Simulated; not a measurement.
All-electron atom: No in [Rn] 5f14 7s2.

All-electron calculation, scalar-relativistic Kohn-Sham, r2SCAN, spin-polarised, spherical densities, finite nucleus; meta-GGA in the generalised Kohn-Sham scheme; Fermi nuclear charge, rms radius 5.9 fm (estimated from 0.836 A^(1/3) + 0.57 fm). Program: a radial shooting solver on a logarithmic mesh with Libxc functionals.

Energy parts (eV):
part                       energy
total                  -994469.91
kinetic                1229047.48
electron-nucleus      -2572922.06
Hartree                 364960.05
exchange-correlation    -15555.37

Orbitals (lengths in bohr, moments of r in powers of bohr; r(90%) holds 90 % of the orbital's charge):
orbital  occ.  eigenvalue (eV)  r(90%)      <r^2>
1s          2        -150095.3  0.0218  0.0001927
2s          2        -29282.96  0.0765   0.002837
2p          6        -23306.82  0.0770   0.002707
3s          2        -7642.599   0.186    0.01822
3p          6        -6017.192   0.199    0.02051
3d         10        -4824.406   0.188    0.01728
4s          2        -2064.929   0.386    0.08232
4p          6        -1535.146   0.426    0.09915
4d         10        -1078.223   0.450     0.1072
4f         14        -622.8397   0.451     0.1006
5s          2        -477.4224   0.771     0.3350
5p          6        -307.7320   0.883     0.4346
5d         10        -149.5838    1.04     0.5834
5f         14          -6.0456    1.70      1.393
6s          2         -65.1583    1.73      1.641
6p          6         -26.5815    2.28      2.763
7s          2          -4.2125    5.68      16.61

The highest occupied level is 7s at -4.212 eV. The electron density at the nucleus is 1.636e+07 e/bohr^3 (large components only). The density falls to 0.001 e/bohr^3 at r = 4.99 bohr. Summed over all electrons, <r^2> = 85.29 bohr^2, which gives a Langevin (diamagnetic) susceptibility term of -67.6 x 10^-6 cm^3/mol.

Run time: the calculation behind this took 0.47 s on one thread (processor not recorded).
